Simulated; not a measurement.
All-electron atom: Mn IV in [Ar] 3d4. All-electron calculation, Dirac Kohn-Sham, PBE, spin-unpolarised, spherical densities, point nucleus; open shells fill j = l - 1/2 first. Program: a radial shooting solver on a logarithmic mesh with Libxc functionals.

Spin-orbit splittings of the eigenvalues, e(l+1/2) - e(l-1/2), with zeta = 2 splitting/(2l+1) and mean radii in bohr:

shell	occ.	splitting (eV)	zeta (eV)	<r> j=l-1/2	<r> j=l+1/2
2p	6	10.43	6.952	0.2451	0.2480
3p	6	1.306	0.8710	0.8835	0.8919
3d	4	0.1410	0.05640	1.044	1.047

Time and hardware: the run behind this needed 0.12 s of wall time on one thread (processor not recorded).
